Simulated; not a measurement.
Born–Oppenheimer molecular dynamics of Cl₂H₃NSi (7 atoms, charge 0, multiplicity 1). It starts from a relaxed structure.

Level of theory: RKS PBE/STO-3G.

* ensemble: NVE (velocity Verlet)
* time step: 1 fs
* steps asked: 250
* starting velocities drawn for: 500 K
* seed: 777348

Frames 2 fs apart, positions in Å.

Velocities at 40 fs (Å/ps):

```
Si 0.96 0.88 0.61
H -25.87 1.77 -19.95
Cl -1.16 -0.58 0.17
N 2.01 2.42 1.47
H -24.51 -0.34 -0.66
H 4.96 4.88 -7.88
Cl 0.89 -1.25 -0.43
```

```xyz
7
Properties=species:S:1:pos:R:3 time_fs=40 energy_less_start_eV=0.215 T=174
Si -0.035 0.135 0.030
H 0.228 0.208 1.408
Cl 1.841 -0.162 -0.957
N -1.141 1.347 -0.461
H -1.597 1.493 -1.396
H -1.090 2.200 0.110
Cl -1.054 -1.659 -0.530
7
Properties=species:S:1:pos:R:3 time_fs=42 energy_less_start_eV=0.235 T=147
Si -0.034 0.136 0.030
H 0.182 0.217 1.401
Cl 1.839 -0.163 -0.956
N -1.137 1.352 -0.458
H -1.635 1.487 -1.386
H -1.086 2.227 0.096
Cl -1.052 -1.662 -0.531
7
Properties=species:S:1:pos:R:3 time_fs=44 energy_less_start_eV=0.153 T=265
Si -0.034 0.136 0.025
H 0.149 0.236 1.459
Cl 1.836 -0.163 -0.956
N -1.132 1.357 -0.455
H -1.646 1.469 -1.350
H -1.090 2.271 0.078
Cl -1.050 -1.664 -0.531
7
Properties=species:S:1:pos:R:3 time_fs=46 energy_less_start_eV=0.187 T=217
Si -0.036 0.134 0.020
H 0.125 0.260 1.526
Cl 1.834 -0.163 -0.955
N -1.125 1.365 -0.450
H -1.648 1.441 -1.323
H -1.099 2.297 0.043
Cl -1.048 -1.666 -0.531
7
Properties=species:S:1:pos:R:3 time_fs=48 energy_less_start_eV=0.210 T=184
Si -0.039 0.132 0.015
H 0.108 0.280 1.546
Cl 1.832 -0.163 -0.955
N -1.117 1.375 -0.440
H -1.657 1.405 -1.330
H -1.107 2.305 -0.001
Cl -1.046 -1.668 -0.531
7
Properties=species:S:1:pos:R:3 time_fs=50 energy_less_start_eV=0.171 T=242
Si -0.043 0.129 0.013
H 0.099 0.291 1.503
Cl 1.830 -0.162 -0.954
N -1.109 1.384 -0.432
H -1.657 1.362 -1.341
H -1.111 2.329 -0.031
Cl -1.043 -1.670 -0.531
7
Properties=species:S:1:pos:R:3 time_fs=52 energy_less_start_eV=0.156 T=261
Si -0.047 0.126 0.012
H 0.102 0.292 1.425
Cl 1.828 -0.161 -0.953
N -1.102 1.391 -0.427
H -1.635 1.320 -1.328
H -1.106 2.371 -0.046
Cl -1.041 -1.672 -0.530
7
Properties=species:S:1:pos:R:3 time_fs=54 energy_less_start_eV=0.238 T=143
Si -0.053 0.123 0.010
H 0.125 0.288 1.373
Cl 1.826 -0.160 -0.952
N -1.096 1.399 -0.425
H -1.604 1.288 -1.308
H -1.094 2.393 -0.063
Cl -1.039 -1.673 -0.530
7
Properties=species:S:1:pos:R:3 time_fs=56 energy_less_start_eV=0.177 T=230
Si -0.060 0.120 0.007
H 0.173 0.280 1.395
Cl 1.825 -0.158 -0.951
N -1.089 1.407 -0.422
H -1.588 1.272 -1.315
H -1.075 2.384 -0.087
Cl -1.037 -1.675 -0.529
7
Properties=species:S:1:pos:R:3 time_fs=58 energy_less_start_eV=0.169 T=243
Si -0.066 0.117 0.003
H 0.236 0.267 1.458
Cl 1.823 -0.156 -0.950
N -1.083 1.412 -0.420
H -1.586 1.276 -1.337
H -1.048 2.382 -0.106
Cl -1.036 -1.676 -0.528
7
Properties=species:S:1:pos:R:3 time_fs=60 energy_less_start_eV=0.207 T=187
Si -0.072 0.114 0.001
H 0.295 0.244 1.495
Cl 1.821 -0.154 -0.949
N -1.078 1.412 -0.422
H -1.579 1.304 -1.344
H -1.013 2.408 -0.113
Cl -1.034 -1.677 -0.527
7
Properties=species:S:1:pos:R:3 time_fs=62 energy_less_start_eV=0.184 T=224
Si -0.076 0.112 0.002
H 0.335 0.212 1.473
Cl 1.820 -0.151 -0.949
N -1.075 1.412 -0.427
H -1.567 1.351 -1.335
H -0.971 2.425 -0.118
Cl -1.033 -1.679 -0.525
```

Of the whole run (250 fs, mean temperature of the second half 237 K): The conserved energy stayed within 1.1 meV per atom of its start (net change 0.37 meV per atom), so the integration is sound. Over the second half the temperature averaged 0.47 of the 500 K drawn at the start: a run that starts near a minimum puts about half its kinetic energy into the potential. A run of 0.25 ps of so small a system gives no equilibrium averages. Limits of this set-up: minimal basis.

The run took 7.6 min on 1 thread of AMD EPYC 7R43 64-Core Processor (Zen 3), on a shared host, peak memory 0.1 GiB.
